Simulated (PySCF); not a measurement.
A side-by-side comparison of computed properties.

First species: C3H10Al2Cl2.
SMILES with atom numbers: `[CH3:1][CH:2]([CH3:3])[AlH-:4]1[Cl+:5][AlH2-:6][Cl+:7]1` (hydrogens: H8, H9, H10 on C1; H11 on C2; H12, H13, H14 on C3; H15 on Al4; H16, H17 on Al6)

Second species: C₃H₄Cl₂Se.
InChI=1S/C3H4Cl2Se/c1-2(4)3(5)6/h2H,1H3/t2-/m1/s1

Levels: CAM-B3LYP/def2-SVPD for dipole moment, HOMO energy, LUMO energy, HOMO–LUMO gap, static isotropic polarisability and electronic spatial extent ⟨r²⟩ about the centre of nuclear charge; TDDFT CAM-B3LYP/def2-SVPD for lowest singlet excitation; PBE0-D3(BJ)/def2-SVP for rotational constant A and rotational constant C. Geometries: PBE0-D3(BJ)/def2-SVP. All species are isolated and taken at one optimised geometry, non-relativistic unless stated; the electronic structure was computed with PySCF and density fitting.

Dipoles, sizes and rotational constants follow the conformer. The torsions of the flexible species, by atom-mapped SMILES:
- `[CH3:1][CH:2]([CH3:3])[AlH-:4]1[Cl+:5][AlH2-:6][Cl+:7]1`: C1–C2–Al4–Cl5 -175°
- `[CH3:1][C@@H:2]([Cl:3])[C:4]([Cl:5])=[Se:6]`: C1–C2–C4–Cl5 -63°

```json
{"property": "dipole moment", "column X": "0.93 D", "column Y": "1.92 D"}
{"property": "HOMO energy", "column X": "-8.78 eV", "column Y": "-8.21 eV"}
{"property": "LUMO energy", "column X": "0.09 eV", "column Y": "-2.10 eV"}
{"property": "HOMO–LUMO gap", "column X": "8.87 eV", "column Y": "6.11 eV"}
{"property": "lowest singlet excitation", "column X": "6.04 eV", "column Y": "2.11 eV"}
{"property": "static isotropic polarisability", "column X": "115.5 au", "column Y": "94.6 au"}
{"property": "electronic spatial extent ⟨r²⟩ about the centre of nuclear charge", "column X": "1753 bohr²", "column Y": "1414 bohr²"}
{"property": "rotational constant A", "column X": "1.693 GHz", "column Y": "2.116 GHz"}
{"property": "rotational constant C", "column X": "0.726 GHz", "column Y": "0.777 GHz"}
```

Which column belongs to which species?

Column X is the first species and column Y the second. The first has 17 atoms and 88 electrons, the second 10 and 90.

How does each property change from the first species to the second?

dipole moment +0.99 D; HOMO energy +0.57 eV; LUMO energy -2.19 eV; HOMO–LUMO gap -2.76 eV; lowest singlet excitation -3.93 eV; static isotropic polarisability -20.9 au; electronic spatial extent ⟨r²⟩ about the centre of nuclear charge -339 bohr²; rotational constant A +0.423 GHz; rotational constant C +0.051 GHz.

On the first: No computed singlet falls in the visible range (750 to 380 nm, 1.65 to 3.26 eV); S1 lies 2.78 eV above its blue end. In wavenumbers S1 is 48700 cm⁻¹ (1 eV = 8065.54 cm⁻¹).

On the second: 1 of the 6 computed singlets lies in the visible range (750 to 380 nm, 1.65 to 3.26 eV), with an oscillator strength of 0.000. In wavenumbers S1 is 17000 cm⁻¹ (1 eV = 8065.54 cm⁻¹). Relativistic effects, spin–orbit coupling among them, are left out although an element past zinc is present.

Wall time of the runs with 10 to 17 atoms in the input: PBE0-D3(BJ)/def2-SVP geometry optimisation (2 runs), 1.8 to 2.1 min each; TDDFT CAM-B3LYP/def2-SVPD (2 runs), 73 s to 3.2 min each. They ran on one thread (processor not recorded). Each time covers all that its run computed.
